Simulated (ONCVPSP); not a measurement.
Before and after: ONCV potential for radium (Ra)

Ra (Z = 88), optimised norm-conserving Vanderbilt (ONCV), made with ONCVPSP 4.0.1 (PBEsol, non-relativistic). Core [Xe] 4f14 5d10, reference 6s2 6p6 7s2. Waves: 6s+7s: rc 3.00 bohr, ncon 4, nbas 8, qcut 5 1/bohr, 2 projectors; 6p: rc 3.55 bohr, ncon 4, nbas 8, qcut 4.1 1/bohr, 2 projectors, debl 3.9 Ha; d scattering state at 0.21 Ha: rc 3.30 bohr, ncon 3, nbas 8, qcut 2.9 1/bohr, 2 projectors, debl 3.2 Ha. Local part: polynomial inside 2.00 bohr (lpopt 5, dvloc0 0 Ha). Core correction: Teter function, fcfact 5.25, rcfact 1.2.

In the d channel the program set the typed energies aside and used 0.050, 3.250 Ha.

Change: local potential polynomial inside 1.95 bohr (lpopt 5, dvloc0 6 Ha).

Cutoffs: the cutoffs (Ha) at which the residual kinetic energy of the hardest occupied pseudo-wave falls to 1 and 0.1 mHa per electron; they do not see the model core or the augmentation charge, which bear on the density cutoff. Errors are all-electron minus pseudo energies relative to the spin-unpolarised reference configuration.

Task: How do hardness, ghosts and transferability respond?

Result: The potential gets neither clearly harder nor softer (7.0 Ha and 8.5 Ha → 7.0 Ha and 8.5 Ha); the lowest positive-energy flag moves from s at 19.0 eV to s at 154.7 eV; the errors of the 4 common tests hardly move; the range in which the s phases agree widens (upper end 0.7 → 3.1); neither file shows a bound ghost.

```tsv
quantity	base	changed
cutoff, loose	7.0 Ha	7.0 Ha
cutoff, tight	8.5 Ha	8.5 Ha
bound ghosts	none	none
GHOST(+) flags under 300 eV	s at 19.0 eV, p at 115.1 eV	s at 154.7 eV
error for 6s2 6p6 7s1, meV [ΔE 4.96 eV]	+0.1	+0.1
error for 6s2 6p6 7s0, meV [ΔE 14.03 eV]	+1.4	+1.4
error for 6s2 6p6 7s1.5, meV [ΔE 1.98 eV]	0.0	0.0
error for 6s2 6p6 7s1 7p1, meV [ΔE 1.70 eV]	+42	+44
s: phases at 3.04 bohr within 0.05 rad from the reference energy up to (Ha; the scan ends near 5)	0.7	3.1
p: phases at 3.60 bohr within 0.05 rad from the reference energy up to (Ha; the scan ends near 5)	-0.0	-0.0
d: phases at 3.35 bohr within 0.05 rad from the reference energy up to (Ha; the scan ends near 5)	1.2	1.1
rms error of d²Exc/dni dnj with the model core, mHa	0.35	0.35
```

Timing: of two timed runs behind this, the shorter needed 5 s of wall time and the longer 5.4 s, on one thread (processor not recorded).
